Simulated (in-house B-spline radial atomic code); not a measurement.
Whole-atom quantities along the 3-electron series, configuration [He] 2s1. Computed with a B-spline radial code for spherical atoms: non-relativistic Hartree-Fock, average of the configuration, point nuclei.

This level leaves out relativity, spin-orbit splitting included, which matters for heavy ions.

```csv
ion,Z,E/Z² (Eh),Σ<r²> (bohr²),n(0)/Z³ (bohr⁻³),Lamb diamagnetic shielding (ppm),repulsion over attraction
Pr56+,59,-1.1078,0.014338,0.6668,2338.22,0.0076731
Nd57+,60,-1.1081,0.013855,0.66696,2378.16,0.0075457
Pm58+,61,-1.1083,0.013396,0.66711,2418.09,0.0074225
Sm59+,62,-1.1086,0.012959,0.66726,2458.03,0.0073033
Eu60+,63,-1.1089,0.012543,0.66741,2497.97,0.0071878
Gd61+,64,-1.1091,0.012147,0.66755,2537.91,0.0070759
Tb62+,65,-1.1093,0.01177,0.66768,2577.85,0.0069675
Dy63+,66,-1.1096,0.01141,0.66781,2617.79,0.0068623
Ho64+,67,-1.1098,0.011066,0.66794,2657.73,0.0067603
Er65+,68,-1.11,0.010737,0.66806,2697.66,0.0066612
Tm66+,69,-1.1103,0.010423,0.66818,2737.6,0.006565
Yb67+,70,-1.1105,0.010123,0.6683,2777.54,0.0064715
Lu68+,71,-1.1107,0.0098348,0.66842,2817.48,0.0063807
Hf69+,72,-1.1109,0.0095592,0.66853,2857.42,0.0062924
Ta70+,73,-1.1111,0.009295,0.66863,2897.36,0.0062065
W71+,74,-1.1112,0.0090415,0.66874,2937.29,0.0061229
Re72+,75,-1.1114,0.0087984,0.66884,2977.23,0.0060415
Os73+,76,-1.1116,0.0085649,0.66894,3017.17,0.0059623
Ir74+,77,-1.1118,0.0083405,0.66903,3057.11,0.0058851
Pt75+,78,-1.1119,0.0081249,0.66913,3097.05,0.0058099
Au76+,79,-1.1121,0.0079175,0.66922,3136.99,0.0057366
Hg77+,80,-1.1123,0.007718,0.66931,3176.93,0.0056651
Tl78+,81,-1.1124,0.0075259,0.6694,3216.86,0.0055954
Pb79+,82,-1.1126,0.0073409,0.66948,3256.8,0.0055273
Bi80+,83,-1.1127,0.0071626,0.66957,3296.74,0.0054609
Po81+,84,-1.1129,0.0069908,0.66965,3336.68,0.0053961
```

Q: With what power of Z does the column «Σ<r²> (bohr²)» change over this range?

A: A fit of the logarithm of its size against log Z from Z = 59 to 84 has slope -2.03. Unscreened non-relativistic hydrogenic orbitals would give -2.

Timing: 26 timed runs behind this took 0.02 to 0.03 s of wall time each (median 0.03 s), on one thread (processor not recorded).
